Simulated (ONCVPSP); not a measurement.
# PBEsol ONCV dataset for rubidium, scalar-relativistic all-electron reference.

| Quantity | Value |
| --- | --- |
| Element | rubidium (Rb) |
| Generator | ONCVPSP 4.0.1 |
| Type | optimised norm-conserving Vanderbilt (ONCV) |
| Functional | PBEsol |
| Relativity | scalar-relativistic |
| Frozen core | [Ar] 3d10 |
| Valence charge | 9 |
| Reference configuration | 4s2 4p6 (charge +1) |
| Partial waves | 4s: rc 2.40 bohr, ncon 4, nbas 7, qcut 3.8 1/bohr, 2 projectors, debl 1.9 Ha; 4p: rc 2.75 bohr, ncon 4, nbas 7, qcut 5.7 1/bohr, 2 projectors, debl 2.3 Ha; d scattering state at 0.06 Ha: rc 2.70 bohr, ncon 4, nbas 9, qcut 3 1/bohr, 2 projectors, debl 3.5 Ha |
| Local potential | polynomial inside 2.05 bohr (lpopt 5, dvloc0 4 Ha) |
| Core correction | Teter function, fcfact 5, rcfact 1.2 |

In the d channel the program set the typed energies aside and used 0.050, 3.550 Ha.

All-electron outer shells of the reference configuration (PBEsol, scalar-relativistic, ld1.x):

```tsv
shell	level (eV)	outermost node (bohr)	outermost maximum (bohr)
4p	-21.64	0.64	1.42
```

Estimate the cutoffs (Ha) at which the residual kinetic energy of the hardest occupied pseudo-wave falls to 1 and 0.1 mHa per electron.

7.4 Ha and 9.3 Ha. The cutoffs count occupied waves only; projector 2 of the d channel, the hardest unoccupied one, needs 32 Ha at the loose tolerance.

What does a ghost test show?

No bound ghost flagged; no localised positive-energy state flagged.

Which valence shell sets the plane-wave cutoff?

4p: 7 Ha for 1 mHa per electron, against 5 Ha for 4s.

Tests: 4s2 4p6 5s1; 4s2 4p6 5s0.5; 4s2 4p6 5p1; 4s1 4p6 5s1. Which has the largest error in its energy relative to the reference configuration, and how large is it?

4s1 4p6 5s1, with -179 meV (all-electron minus pseudo) on +33.67 eV.

The ONCVPSP run behind this took 4.6 s of wall time on one thread (processor not recorded).
